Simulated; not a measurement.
All-electron atom: Mg IV in [He] 2s2 2p4 3d1 (not the ground configuration). All-electron calculation, non-relativistic Kohn-Sham, LDA (Slater exchange, Perdew-Wang correlation), spin-polarised, spherical densities, point nucleus; open shells are filled with parallel spins first. Program: a radial shooting solver on a logarithmic mesh with Libxc functionals.

Normalised radial functions P(r) = r R(r), r in bohr:

```
   r/bohr * 1s up, o 2s up (the largest magnitude, 2.48, reaches the edge; | marks zero, & curves that meet)
 0.008573                             | o    *
 0.009666                             | o    *
   0.0109                             | o     *
  0.01229                             |  o     *
  0.01385                             |  o      *
  0.01562                             |  o       *
  0.01761                             |  o        *
  0.01986                             |   o         *
  0.02239                             |   o          *
  0.02525                             |   o           *
  0.02846                             |    o            *
  0.03209                             |    o             *
  0.03618                             |    o              *
   0.0408                             |     o               *
    0.046                             |     o                *
  0.05186                             |     o                 *
  0.05848                             |     o                  *
  0.06593                             |      o                  *
  0.07434                             |      o                   *
  0.08382                             |     o                    *
   0.0945                             |     o                    *
   0.1066                             |    o                    *
   0.1201                             |    o                   *
   0.1355                             |  o                    *
   0.1527                             | o                   *
   0.1722                             |o                  *
   0.1942                            o|                 *
   0.2189                          o  |              *
   0.2468                        o    |           *
   0.2783                      o      |         *
   0.3138                    o        |      *
   0.3538                  o          |    *
   0.3989                o            |   *
   0.4497               o             | *
   0.5071               o             |*
   0.5717               o             |*
   0.6446                o            *
   0.7268                 o           *
   0.8195                  o          *
   0.9239                    o        *
    1.042                      o      *
    1.175                        o    *
    1.324                         o   *
    1.493                           o *
    1.684                            o*
    1.898                            o*
     2.14                             &
    2.413                             &
    2.721                             &
    3.068                             &
    3.459                             &
      3.9                             &
    4.397                             &
    4.957                             &
    5.589                             &
    6.302                             &
    7.106                             &
    8.012                             &
```

1s up: eigenvalue -1338.1 eV, 0 radial nodes, <r> = 0.131 bohr, 90 % of the charge inside 0.235 bohr. 2s up: eigenvalue -148.90 eV, 1 radial node at r = 0.180 bohr, <r> = 0.652 bohr, 90 % of the charge inside 1.02 bohr.

Cost: the run behind this needed 0.11 s of wall time on one thread (processor not recorded).
